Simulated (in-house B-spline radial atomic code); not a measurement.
Inner-shell binding energies (edges) and X-ray emission energies of free atoms and ions, as differences of relaxed hole-state energies with first-order Breit, QED and recoil terms, without correlation or multiplet splittings, in NIST's listed ground configurations. For neutral atoms such line energies lie within some 1 to 5 eV of tabulated X-ray lines (up to 20 eV for the heaviest). K = 1s, L2 = 2p1/2, L3 = 2p3/2, M3 = 3p3/2, M4 = 3d3/2. A dash marks a subshell that is part filled or wasn't run, or a line left out. Computed with a B-spline radial code for spherical atoms: Dirac-Hartree-Fock, average of the configuration, finite nuclei.

```tsv
ion	configuration	K-L3 (eV)	K-L2 (eV)	K-M3 (eV)	L2-M4 (eV)
Ra	[Rn] 7s2	88464.3	85424.9	100117	15233.5
Ac+	[Rn] 7s2	90881.2	87669.5	102829	15710.4
Th2+	[Rn] 5f1 6d1	93342.6	89949.9	105589	-
Pa3+	[Rn] 5f2	95863	92280.3	108413	16702.9
```

Cost: 23 timed runs behind this needed 1.8 to 3.2 s of wall time each (median 2.4 s), on one thread (processor not recorded).
